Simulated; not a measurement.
Spin states of [hydrogen telluride]+, started from a rough parent molecule geometry. Each multiplicity (2, 4) was relaxed separately, from its own PBE0/def2-TZVP with def2 ECPs geometry; that of the doublet:

```xyz
3

Te    -0.0068     0.7825    -0.0051
H     -1.1794    -0.4016    -0.0048
H      1.1862    -0.3809     0.0099
```

Charge 1. Energies are electronic, without zero-point terms. Only these multiplicities were tried. The multiplicity alone is fixed; the spatial state is the one that the search reached.

Results with frozen-core CCSD(T)/def2-TZVP with def2 ECPs (unrestricted):

```csv
state,ΔE (kcal/mol),<S²> of the reference,point group,bonding,Hessian
doublet,0.0,0.77,C2v,same bonds,minimum
quartet,19.7,3.75,C2v,"separated H2 + Te (closest contact Te···H 3.4 Å, total charge +1)",minimum of the loosely bound pieces
```

- doublet: Bonds (Å): Te1–H2 1.662, Te1–H3 1.662; angles (°): H2–Te1–H3 90.5.
- quartet: Bond lengths (Å): H2–H3 0.744; closest contact between the pieces: Te1···H2 3.43.

Frozen orbitals beyond the core potentials: 4. Spin–orbit coupling is left out, which matters for heavy atoms.
quartet: Which piece holds the charge and spin is not read from the run.
quartet: Distances between the pieces and their soft modes are only loosely converged.
